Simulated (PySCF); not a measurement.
**NQR parameters of `C1C=C(I)N=C1`, C4H4IN**

Atoms are numbered as in `[I:1][C:2]1=[CH:3][CH2:4][CH:5]=[N:6]1`. Hydrogens are named by the atom that carries them.

[PySCF 2.14 with density-fitted X2C routines: field gradients with picture change; PBE0/pcJ-1 (dyall-v2z on I), spin–orbit X2C-1e with SNSO screening, gas phase, finite nuclei, structure from PBE0-D3(BJ)/def2-SVP]

Quadrupole moments (barn): 127I -0.696, 14N 0.02044.

(1) Give Vzz, the asymmetry η and eQq/h.

(2) What do the heavy atoms' gradients become without picture change, and without relativity?

Results:

(1) 
```json
{"nucleus": "127I", "atoms": "I1", "Vzz (au)": "12.428", "η": "0.07", "eQq/h (MHz)": "-2032.5"}
{"nucleus": "14N", "atoms": "N6", "Vzz (au)": "-1.082", "η": "0.27", "eQq/h (MHz)": "-5.20"}
```

(2) 
```
atoms  with picture change  without  non-relativistic
   I1               12.428   13.489            10.546
```

Vzz in au. Without picture change the untransformed operator acts on decoupled orbitals, whose amplitude near the nucleus is too large.

Time and hardware: of two timed runs behind this (PBE0/pcJ-1 I:dyall-v2z NMR shielding; inputs of 10 atoms), the shorter took 82 s of wall time and the longer 5.1 min, on one thread of Arm Neoverse V1. The hosts were shared with other jobs, which can slow a run.
